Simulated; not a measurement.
Reactions of CH4FInSe, SMILES `C[Se][InH][F]`.

Program: an electronic-structure code. Geometries: PBE0-D4/def2-TZVP. ΔE: electronic, gas phase. CCSD(T)/CBS is the MP2 limit (def2-TZVPP, def2-QZVPP) plus CCSD(T) − MP2 in def2-TZVPP, frozen cores. This one scheme is used for every species, atoms too. For atomizations the MP2-based limit and the directly extrapolated one differ by several kJ/mol either way, and by 10 to 25 for some Ge, Se and Sn compounds, so smaller differences from it don't rank the levels. DFT in def2-TZVPP. B3LYP here is the variant with VWN-RPA as its local correlation; programs differ in this. No spin–orbit coupling; open shells (•) take unrestricted orbitals. Spin–orbit coupling would lower the free atoms: a little for C, F; clearly for Se; strongly for In. def2 core potentials past Kr. For As, In, Se outer-core shells are correlated without core-valence functions, so the limit isn't a true one: a few kJ/mol of doubt a bond, and 10 to 20 or more in all where bonds break to atoms. Scalar relativity is left out up to krypton. One conformer a species, not always the lowest.

```
                                                    reaction  B3LYP-D4 (kJ/mol)  MP2/CBS(def2) (kJ/mol)
                `C[Se][InH][F]` → C• + F• + 4 H• + In• + Se•               2450                    2521
`C[Se][InH][F]` + `C[SiH2]N` → `CC[SiH2]N` + `[F][InH][SeH]`                  6                       8
       `C[Se][InH][F]` → `[CH2]` (triplet) + `[F][InH][SeH]`                423                     445
 `C[Se][InH][F]` + `CC(C)N` → `CC(C)[NH][InH][F]` + `C[SeH]`                 98                      93
    `C[Se][InH][F]` + `[AsH3]` → `C[Se][AsH2]` + `[F][InH2]`                 73                      84
      `C[Se][InH][F]` + `N#CO` → `N#C[O][InH][F]` + `C[SeH]`                 47                      53
          `C[Se][InH][F]` + `C=N` → `C[Se]C=N` + `[F][InH2]`                124                     136
               `C[Se][InH][F]` + H₂ → `C[SeH]` + `[F][InH2]`                 92                     110
```

**Question.** Give the CCSD(T)/CBS values in the same order. (Best estimate.)

**Answer.** The calculation gave: 2492, 5, 429, 92, 83, 50, 135, 99 kJ/mol.

Largest T1 diagnostic: 0.017, for `N#C[O][InH][F]`.

Wall times of runs on species here (2 to 15 atoms): PBE0-D4/def2-TZVPP single point (16 runs), 0.05 to 4.5 s each on 2 to 4 threads, plus one NVIDIA H100 GPU for one of the runs; CCSD(T)/def2-TZVPP single point (16 runs), 0.1 s to 3.1 min each on 2 to 4 threads, plus one NVIDIA H100 GPU for 2 of the runs; MP2/def2-QZVPP single point (9 runs), 6 to 23 s each on 2 to 4 threads, plus one NVIDIA H100 GPU for one of the runs; PBE0-D4/def2-TZVP vibrational analysis (15 runs), 0.15 s to 2.2 min each on 2 to 4 threads. They ran on various AMD EPYC, Arm Neoverse and Intel Xeon processors (where recorded). Some hosts and some GPUs were shared, and the program was a development build.
